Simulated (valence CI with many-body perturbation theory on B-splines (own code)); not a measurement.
Ac LVII: calculated level list

Method: relativistic CI+MBPT: five valence electrons over a frozen Dirac-Fock core [Ar] 3d10, a basis of 9 s, 9 p, 8 d, 6 f, 3 g, 1 h functions for each j, with the one-electron correlation potential Σ1 (screened to all orders), the two-electron term Σ2, the three-electron term Σ3, Breit, model QED; selected single and double excitations, second order for the rest, scaled by the run's own slope (own B-spline code, finite nucleus).

No measured spectrum was set against this ion. As an estimate, large intervals hold to a few tenths of a per cent, small ones and those within an open d or f shell to about a per cent. Among the levels kept, up to 620 cm⁻¹ of a level comes from second order outside the variational space, and about a tenth of that is noise between levels of different J, which matters for small intervals.

Levels 1 to 34 of 34, with energies above the lowest level, (4s^2 4p1/2^2 4p3/2) J=3/2. "Leading %" is the weight of the configuration and term that name the level; weights of strongly mixed levels are sums over their largest components and can fall short, so below about 35 % the name and the second component can differ from the true leading terms, or belong to a minority configuration. In the jj column 3d3/2^4 stands for four electrons in 3d with j = 3/2.

| No. | Configuration | Term | J | E (× 10³ cm⁻¹) | Leading % | Leading jj | g |
| --- | --- | --- | --- | --- | --- | --- | --- |
| 1 | 4s²4p³ | ²P° | 3/2 | 0.00 | 48 | 4s^2 4p1/2^2 4p3/2 (100 %) | 1.342 |
| 2 | 4s²4p²4d | ²D | 3/2 | 1684.2 | 41 | 4s^2 4p1/2^2 4d3/2 (99 %) | 0.784 |
| 3 | 4s²4p³ | ⁴S° | 3/2 | 2016.0 | 55 | 4s^2 4p1/2 4p3/2^2 (99 %) | 1.458 |
| 4 | 4s²4p³ | ²D° | 5/2 | 2072.1 | 99 | 4s^2 4p1/2 4p3/2^2 (99 %) | 1.192 |
| 5 | 4s²4p³ | ²P° | 1/2 | 2144.9 | 99 | 4s^2 4p1/2 4p3/2^2 (99 %) | 0.654 |
| 6 | 4s²4p²4d | ²D | 5/2 | 2190.6 | 34 | 4s^2 4p1/2^2 4d5/2 (98 %) | 1.199 |
| 7 | 4s4p⁴ | ⁴P | 5/2 | 3145.1 | 68 | 4s 4p1/2^2 4p3/2^2 (96 %) | 1.465 |
| 8 | 4s4p⁴ | ²S | 1/2 | 3305.6 | 60 | 4s 4p1/2^2 4p3/2^2 (94 %) | 2.048 |
| 9 | 4s4p⁴ | ²P | 3/2 | 3321.5 | 44 | 4s 4p1/2^2 4p3/2^2 (90 %) | 1.177 |
| 10 | 4s²4p²4d | ⁴F | 5/2 | 3689.2 | 46 | 4s^2 4p1/2 4p3/2 4d3/2 (99 %) | 0.959 |
| 11 | 4s²4p²4d | ⁴F | 3/2 | 3697.5 | 39 | 4s^2 4p1/2 4p3/2 4d3/2 (98 %) | 0.899 |
| 12 | 4s²4p²4d | ⁴D | 1/2 | 3698.2 | 80 | 4s^2 4p1/2 4p3/2 4d3/2 (99 %) | 0.190 |
| 13 | 4s²4p²4d | ²G | 7/2 | 3748.0 | 53 | 4s^2 4p1/2 4p3/2 4d3/2 (98 %) | 1.023 |
| 14 | 4s²4p²4d | ²D | 5/2 | 3902.9 | 37 | 4s^2 4p1/2 4p3/2 4d3/2 (95 %) | 1.159 |
| 15 | 4s²4p²4d | ²D | 3/2 | 3923.6 | 35 | 4s^2 4p1/2 4p3/2 4d3/2 (91 %) | 1.194 |
| 16 | 4s²4p²4d | ²P | 1/2 | 3932.6 | 38 | 4s^2 4p1/2 4p3/2 4d3/2 (95 %) | 1.695 |
| 17 | 4s²4p²4f | ²F° | 5/2 | 4043.7 | 40 | 4s^2 4p1/2^2 4f5/2 (98 %) | 0.847 |
| 18 | 4s²4p²4d | ⁴D | 7/2 | 4118.9 | 48 | 4s^2 4p1/2 4p3/2 4d5/2 (100 %) | 1.307 |
| 19 | 4s²4p³ | ²P° | 3/2 | 4171.1 | 51 | 4s^2 4p3/2^3 (99 %) | 1.312 |
| 20 | 4s²4p²4d | ²G | 9/2 | 4183.4 | 63 | 4s^2 4p1/2 4p3/2 4d5/2 (99 %) | 1.184 |
| 21 | 4s²4p²4d | ²P | 3/2 | 4187.5 | 46 | 4s^2 4p1/2 4p3/2 4d5/2 (97 %) | 1.343 |
| 22 | 4s²4p²4f | ²F° | 7/2 | 4196.0 | 35 | 4s^2 4p1/2^2 4f7/2 (98 %) | 1.138 |
| 23 | 4s²4p²4d | ²F | 5/2 | 4208.4 | 36 | 4s^2 4p1/2 4p3/2 4d5/2 (97 %) | 1.118 |
| 24 | 4s²4p²4d | ⁴P | 5/2 | 4317.1 | 38 | 4s^2 4p1/2 4p3/2 4d5/2 (96 %) | 1.281 |
| 25 | 4s²4p²4d | ²F | 7/2 | 4328.4 | 63 | 4s^2 4p1/2 4p3/2 4d5/2 (97 %) | 1.129 |
| 26 | 4s²4p²4d | ²D | 3/2 | 4355.7 | 60 | 4s^2 4p1/2 4p3/2 4d5/2 (98 %) | 0.934 |
| 27 | 4s²4p²4d | ²P | 1/2 | 4371.3 | 56 | 4s^2 4p1/2 4p3/2 4d5/2 (97 %) | 1.213 |
| 28 | 4s4p³4d | ⁴D° | 5/2 | 4803.8 | 29 | 4s 4p1/2^2 4p3/2 4d3/2 (97 %) | 1.258 |
| 29 | 4s4p³4d | ⁴D° | 3/2 | 4810.7 | 28 | 4s 4p1/2^2 4p3/2 4d3/2 (97 %) | 1.272 |
| 30 | 4s4p³4d | ⁴P° | 1/2 | 4813.3 | 47 | 4s 4p1/2^2 4p3/2 4d3/2 (98 %) | 2.363 |
| 31 | 4s4p³4d | ⁴F° | 7/2 | 4860.1 | 23 | 4s 4p1/2^2 4p3/2 4d3/2 (94 %) | 1.246 |
| 32 | 4s4p³4d | ²D° | 3/2 | 4955.9 | 31 | 4s 4p1/2^2 4p3/2 4d3/2 (90 %) | 1.002 |
| 33 | 4s4p³4d | ²F° | 5/2 | 5021.6 | 34 | 4s 4p1/2^2 4p3/2 4d3/2 (94 %) | 0.921 |
| 34 | 4s4p³4d | ⁴D° | 1/2 | 5022.4 | 46 | 4s 4p1/2^2 4p3/2 4d3/2 (95 %) | 0.545 |

The ionisation energy to 4s²4p² ³P0 of the next ion comes out as 3481.6 eV (NIST: 3479 ± 5 eV (theoretical)). All 34 levels together are meant to be complete up to 5054.5 × 10³ cm⁻¹.

The calculation behind this took 74 s of wall time on one thread of Arm Neoverse V1. The host was shared with other jobs.
